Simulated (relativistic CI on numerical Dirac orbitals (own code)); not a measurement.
Forbidden transitions in Fm XCIX

Method of calculation: Dirac-Coulomb-Breit CI, KLI orbitals optimised for each configuration, model QED (radiative potential, 1s self-energy scaled to tabulated hydrogen-like ionisation energies), unscaled Slater integrals (own radial code, finite nucleus).

CI space: 1s², 1s2s, 1s2p, 1s3s, 1s3p, 1s3d, 1s4s, 1s4p, 1s4d, 1s4f, 1s5s, 1s5p, 1s5d, 1s5f, 1s5g, 1s6s, 1s6p, 1s6d, 2s². Levels of other configurations are missing.

```tsv
λ vac (nm)	Lower	Upper	Type	A (s⁻¹)	E lower (eV)	E upper (eV)
0.00803	1s² ¹S0 [1]	1s6d ¹D2 [59]	E2	7.94e+13	0	154390
0.00803	1s² ¹S0 [1]	1s6d ³D2 [55]	E2	6.95e+13	0	154329
0.00803	1s² ¹S0 [1]	1s6p ³P°2 [54]	M2	2.02e+13	0	154328
0.00805	1s² ¹S0 [1]	1s6s ³S1 [50]	M1	1.73e+13	0	154088
0.00812	1s² ¹S0 [1]	1s5d ¹D2 [43]	E2	1.30e+14	0	152724
0.00812	1s² ¹S0 [1]	1s5d ³D2 [37]	E2	1.15e+14	0	152619
0.00812	1s² ¹S0 [1]	1s5p ³P°2 [36]	M2	3.47e+13	0	152617
0.00815	1s² ¹S0 [1]	1s5s ³S1 [32]	M1	2.99e+13	0	152197
0.00828	1s² ¹S0 [1]	1s4d ¹D2 [29]	E2	2.27e+14	0	149666
0.00830	1s² ¹S0 [1]	1s4d ³D2 [23]	E2	2.03e+14	0	149461
0.00830	1s² ¹S0 [1]	1s4p ³P°2 [22]	M2	6.68e+13	0	149458
0.00834	1s² ¹S0 [1]	1s4s ³S1 [18]	M1	5.74e+13	0	148624
0.00866	1s² ¹S0 [1]	1s3d ¹D2 [17]	E2	3.91e+14	0	143129
0.00869	1s² ¹S0 [1]	1s3d ³D2 [13]	E2	3.61e+14	0	142648
0.00869	1s² ¹S0 [1]	1s3p ³P°2 [12]	M2	1.51e+14	0	142642
0.00882	1s² ¹S0 [1]	1s3s ³S1 [8]	M1	1.27e+14	0	140629
0.01003	1s² ¹S0 [1]	1s2p ³P°2 [6]	M2	4.19e+14	0	123631
0.01061	1s² ¹S0 [1]	1s2s ³S1 [2]	M1	3.14e+14	0	116856
0.03470	1s2p ³P°1 [3]	1s5f ³F°3 [40]	E2	2.90e+13	116997	152723
0.03486	1s2p ³P°0 [4]	1s5f ³F°2 [42]	E2	1.71e+13	117160	152724
0.03795	1s2p ³P°1 [3]	1s4f ³F°3 [26]	E2	4.09e+13	116997	149664
0.04255	1s2p ³P°2 [6]	1s5f ³F°4 [45]	E2	3.48e+13	123631	152772
0.04265	1s2p ¹P°1 [7]	1s5f ¹F°3 [47]	E2	2.96e+13	123701	152772
0.04745	1s2p ³P°2 [6]	1s4f ³F°4 [30]	E2	5.14e+13	123631	149759
0.04758	1s2p ¹P°1 [7]	1s4f ¹F°3 [31]	E2	4.39e+13	123701	149760
0.12247	1s3d ³D2 [13]	1s5g ³G4 [44]	E2	9.71e+12	142648	152772
0.12812	1s3d ³D3 [16]	1s5g ³G5 [48]	E2	1.04e+13	143123	152800
0.12820	1s3d ¹D2 [17]	1s5g ¹G4 [49]	E2	9.60e+12	143129	152801
```

Terms are leading LS components. Brackets give the number of a level in order of energy, since labels repeat. The list gives strong lines, with weight on those to low levels, among the lowest 59 of 60 levels, so that lines to higher ones, which can be the strongest, are missing. Levels whose partners in the same complex of configurations lie outside the list can be far off, and so can their lines. Rates are taken at the computed energies, electric ones in the length gauge.

At this charge energies of transitions that change n are usually good to better than 1 %, and those within a shell (Δn = 0) to a few per cent.

LS names give the leading component of a level, which can be under half, so a name can repeat, a term be missing and a line seem to break the LS rules.

A run of the calculation behind this took 1.9 s of wall time on one thread (processor not recorded).
